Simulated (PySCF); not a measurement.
A mixed set of molecules.

All values: B3LYP/def2-SVPD (PySCF) at GFN2-xTB geometries, gas phase, one conformer each. Core orbitals are frozen in the response; Δα² is half the sum of the squared differences of the principal polarisabilities.

**Question.** Rank by HOMO–LUMO gap, highest first.
A. `CC1(C)CS1`
B. `Cc1cccccc1=O`
C. `C#C[C@@H]1CCSC1`
D. `C1(C)CSC1`

**Answer.** C (6.20 eV), A (6.06 eV), D (5.89 eV), B (4.22 eV).

**Question.** Rank by dipole moment, lowest first.
A. `CC1(C)CS1` (2,2-dimethylthiirane)
B. `[CH:1]#[C:2][C@@H:3]1[CH2:4][CH2:5][S:6][CH2:7]1` with C2–C3–C4–C5 -172°, C3–C4–C5–S6 37°, C4–C5–S6–C7 -12°, C5–S6–C7–C3 -17°
C. `Cc1cccccc1=O`

**Answer.** B (1.56 D), A (2.12 D), C (4.15 D).

**Question.** Rank by mean static polarisability, highest first.
A. `Cc1cccccc1=O`
B. `C#C[C@H]1CSCC1`
C. `CC1(C)CS1`

**Answer.** A (15.07 Å³), B (13.02 Å³), C (10.15 Å³).

All values together:

| SMILES | formula | μ (D) | HOMO (eV) | LUMO (eV) | α (Å³) | Δα (Å³) | electrons | α per electron (Å³) |
| --- | --- | --- | --- | --- | --- | --- | --- | --- |
| CC1(C)CS1 | C4H8S | 2.12 | -6.19 | -0.14 | 10.15 | 1.83 | 48 | 0.211 |
| Cc1cccccc1=O | C8H8O | 4.15 | -6.63 | -2.42 | 15.07 | 10.36 | 64 | 0.235 |
| C#C[C@@H]1CCSC1 | C6H8S | 1.56 | -6.12 | 0.08 | 13.02 | 6.02 | 60 | 0.217 |
| CC1CSC1 | C4H8S | 2.14 | -6.03 | -0.13 | 9.95 | 2.56 | 48 | 0.207 |
| CC[C@H]1CS1 | C4H8S | 2.10 | -6.24 | -0.09 | 10.15 | 3.29 | 48 | 0.212 |

Conformers: `[CH:1]#[C:2][C@@H:3]1[CH2:4][CH2:5][S:6][CH2:7]1` with C2–C3–C4–C5 -172°, C3–C4–C5–S6 37°, C4–C5–S6–C7 -12°, C5–S6–C7–C3 -17°; `[CH3:1][CH:2]1[CH2:3][S:4][CH2:5]1` with C1–C2–C3–S4 -134°, C2–C3–S4–C5 11°, C3–S4–C5–C2 -11°, C1–C2–C5–S4 134°; `[CH3:1][CH2:2][C@H:3]1[CH2:4][S:5]1` with C1–C2–C3–C4 84°.

Run times: 5 timed runs behind this (TDDFT B3LYP/def2-SVPD; inputs of 13 to 17 atoms) needed 15 to 40 s of wall time each (median 29 s), on one thread of Arm Neoverse N1 or Arm Neoverse V2 (where recorded). Some hosts were shared with other jobs.
